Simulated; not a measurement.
Species: Cu I. Configuration: [Ar] 3d10 4s1. Method: scalar-relativistic Kohn-Sham, LDA (Slater exchange, Perdew-Wang correlation), spin-polarised, spherical densities, finite nucleus; open shells are filled with parallel spins first; Fermi nuclear charge, rms radius 3.8823 fm; computed with a radial shooting solver on a logarithmic mesh with Libxc functionals.

Unscreened Slater integrals over Kohn-Sham orbitals (hartree). They are taken over the spin-up orbitals.

| integral | value |
|---|---|
| F0(4s,4s) | 0.31609 |
| F0(4s,3d) | 0.40496 |
| G2(4s,3d) | 0.052196 |
| F0(4s,3p) | 0.41742 |
| G1(4s,3p) | 0.018669 |
| F0(4s,3s) | 0.41860 |
| G0(4s,3s) | 0.013304 |
| F0(3d,3d) | 0.91354 |
| F2(3d,3d) | 0.40048 |
| F4(3d,3d) | 0.24539 |
| F0(3d,3p) | 1.0386 |
| F2(3d,3p) | 0.47220 |
| G1(3d,3p) | 0.58295 |
| G3(3d,3p) | 0.34963 |
| F0(3d,3s) | 1.0598 |
| G2(3d,3s) | 0.43756 |
| F0(3p,3p) | 1.2062 |
| F2(3p,3p) | 0.59926 |
| F0(3p,3s) | 1.2336 |
| G1(3p,3s) | 0.81393 |
| F0(3s,3s) | 1.2635 |

Time and hardware: the calculation behind this took 0.23 s on one thread (processor not recorded).
